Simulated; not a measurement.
`OC(O)(F)N[SiH3]` + H₂ → `OC(O)F` + `N[SiH3]`  (hydrogenolysis of a C–N bond)

Gas-phase electronic energies from the program, PBE0-D4/def2-TZVP geometries. CCSD(T)/CBS adds triple-zeta CCSD(T) − MP2 to the extrapolated MP2 energy (def2 sets, frozen cores). This one scheme is used for every species. Each species was taken in one conformer, which may not be the lowest.

| level | ΔE (kJ/mol) |
| --- | --- |
| MP2/def2-TZVPP | -31.0 |
| SCS-MP2/def2-TZVPP | -36.2 |
| HF/def2-QZVPP | -54.7 |
| MP2/def2-QZVPP | -32.1 |

**Question.** What does CCSD(T)/CBS give? (An estimate is asked.)

**Answer.** The program gave: -34.7 kJ/mol. The listed levels differ from it by 3.7, -1.5, -20.0, 2.6 kJ/mol.

Largest T1 diagnostic among the species: 0.011.

The D4 term adds +13.7 kJ/mol with B3LYP and +7.6 kJ/mol with PBE0; it sums over pairs of atoms, weighted by their polarisabilities, and B3LYP, whose exchange is more repulsive, gets the larger term. In def2-TZVPP, CCSD(T) changes the Hartree–Fock value by +20.4 kJ/mol (the triples alone add +5.2 kJ/mol) and MP2 changes it by +22.8 kJ/mol.

B3LYP here is the variant with VWN-RPA as its local correlation; programs differ in this.

CCSD(T)/CBS has its own doubt, a few kJ/mol and more with outer-core shells, so smaller differences from it don't rank the levels.

Wall times of runs on species here (2 to 12 atoms): PBE0-D4/def2-TZVPP single point (4 runs), 0.05 to 3.8 s each; CCSD(T)/def2-QZVPP single point (2 runs), 0.15 to 49 s each. They ran on 2 to 4 threads of Arm Neoverse V1 or Arm Neoverse V2 (where recorded). Some hosts were shared, and the program was a development build.
